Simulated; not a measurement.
# Two structures, one formula

The two ends of one reaction step of C3H8AlF, closed shell (PBE0-D4/def2-TZVP).

A:

Al1  (-1.053, 0.201, -0.240)
C2  (1.037, -0.743, 0.846)
C3  (0.325, -1.808, 0.467)
H4  (-1.664, -0.836, -1.277)
C5  (-0.033, 1.761, -0.823)
F6  (-1.843, 0.297, 1.230)
H7  (1.872, -0.378, 0.258)
H8  (0.822, -0.223, 1.775)
H9  (0.551, -2.349, -0.444)
H10  (-0.490, -2.187, 1.075)
H11  (-0.713, 2.492, -1.274)
H12  (0.706, 1.505, -1.588)
H13  (0.484, 2.267, -0.004)
(Å)

B:

```
13
angstrom
Al -0.1359 0.9962 0.6982
C 0.3298 -0.8735 1.0117
C 0.3801 -1.7611 -0.2319
H 1.1186 -1.4046 -0.9555
C -0.5482 1.8187 -1.0139
F -0.1921 1.9816 2.0322
H 1.2936 -0.8955 1.5365
H -0.3844 -1.2774 1.7408
H 0.6420 -2.7953 0.0105
H -0.5818 -1.7872 -0.7516
H -1.5958 2.1358 -1.0477
H -0.3790 1.1435 -1.8561
H 0.0531 2.7189 -1.1731
```

Basis: def2-TZVPP; cores frozen in the correlated methods. B3LYP uses VWN-RPA correlation.

Question: Which structure is lower at CCSD(T), and by how much? (An estimate is asked for; the value comes from the calculation.)

Answer: The calculation gives: B, by 0.953 eV (electronic energy, against the other). By their contacts, A is a complex of CH₄AlF ([CH3][AlH][F]) + C₂H₄ (C=C) and B is C₃H₈AlF ([CH3][CH2][Al]([CH3])[F]).

All methods give the same order:

```tsv
method	E(B) − E(A) (eV)
SPW92	-1.146
PBE-D4	-1.015
BLYP-D4	-0.864
r2SCAN-D4	-0.990
B97M-V	-0.928
PBE0-D4	-1.081
B3LYP-D4	-0.938
r2SCAN0-D4	-1.051
BHLYP-D4	-0.982
CAM-B3LYP-D4	-1.010
wB97X-V	-1.039
wB97M-V	-0.978
B2PLYP	-0.996
PBE-QIDH	-1.119
RPA on PBE	-0.925
HF	-0.881
MP2	-1.049
CCSD	-0.980
CCSD(T)	-0.953
```

No T1 diagnostic of these runs exceeds 0.011.

Labels in which every atom is bracketed show which atoms are joined, not bond orders.

For scale, one of the runs: CCSD(T)/def2-TZVPP, 278 basis functions, launched by `dft run in.yaml --threads 8 --pin off --events-out ev --progress --plain --max-ram 19148MiB`. The run took 66 s on 8 CPU threads of a Oxide Virtual Turin-like (shared host), with 7.9 GiB of host memory at its peak.
